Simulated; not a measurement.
Family: metal phthalocyanines. Isolated molecules, 0 K electronic values unless said otherwise. Each species was relaxed from one start; no search for lower structures was made at this level. Multiplicities of some members were assumed. In the def2 sets, heavy atoms carry core potentials.

These are PBE0-D3(BJ)/def2-SVP // PBE-D3(BJ)/def2-SVP run with values and carry that method's errors.

```
species                                                       LUMO (eV)  HOMO–LUMO gap (eV)
------------------------------------------------------------  ---------  ------------------
Cu, multiplicity 2 (Cu phthalocyanine)                                –                   –
Zn, multiplicity 1 (Zn phthalocyanine)                                ?                   ?
Mg, multiplicity 1                                                -3.02                2.33
chlorogallium, multiplicity 1 (chlorogallium phthalocyanine)      -3.23                2.30
F16, Cu (hexadecafluoro Cu phthalocyanine)                            –                   –
F16, Zn (hexadecafluoro Zn phthalocyanine)                        -3.90                2.25
```

Question: What belongs in the gaps?

Answer: 
- Zn, multiplicity 1 (Zn phthalocyanine), LUMO (eV): -3.00
- Zn, multiplicity 1 (Zn phthalocyanine), HOMO–LUMO gap (eV): 2.37
